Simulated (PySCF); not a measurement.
A species of formula C5H10GeN2Si has this rotational fingerprint, computed with PBE0-D3(BJ)/def2-SVP geometry optimisation, gas phase (PySCF):

```
Rotational constants : A = 1503, B = 504.8, C = 381.4 MHz
Dipole components    : |μa| = 2.36 D, |μb| = 1.88 D, |μc| = 0.01 D
Inertial defect      : -12.45 u·Å²
κ                    : -0.78
```

**Question.** Which structure is it? (One computed conformer of each.)
A. `[SiH3:1][NH:2][GeH2:3][c:4]1[cH:5][cH:6][n:7][cH:8][cH:9]1` with Si1–N2–Ge3–C4 71°, N2–Ge3–C4–C5 -83°
B. `[CH2:1]=[CH:2][c:3]1[cH:4][n:5]([GeH3:6])[n:7][c:8]1[SiH3:9]` with C1–C2–C3–C4 -3°

**Answer.** B. It is C=Cc1c[n]([GeH3])nc1[SiH3], an asymmetric top. The candidates at the same level (rigid rotor, commonest isotopes):

```
                    SMILES  A (MHz)  B (MHz)  C (MHz)  μa (D)  μb (D)  μc (D)  Δ (u·Å²)  point group           rotor
[SiH3][NH][GeH2][c]1ccncc1     1727    574.8    490.3    1.40    1.31    0.54   -141.00           C1  asymmetric top
C=Cc1c[n]([GeH3])nc1[SiH3]     1503    504.8    381.4    2.36    1.88    0.01    -12.45      near Cs  asymmetric top
```

`[SiH3][NH][GeH2][c]1ccncc1` has C 29 % too high. No structure here is proved a minimum.

Time and hardware: of two timed runs behind this (PBE0-D3(BJ)/def2-SVP geometry optimisation; inputs of 19 atoms), the shorter took 10 min of wall time and the longer 16 min, on one thread of Arm Neoverse N1 or Intel Xeon at 2.5 GHz. The hosts were shared with other jobs, which can slow a run.
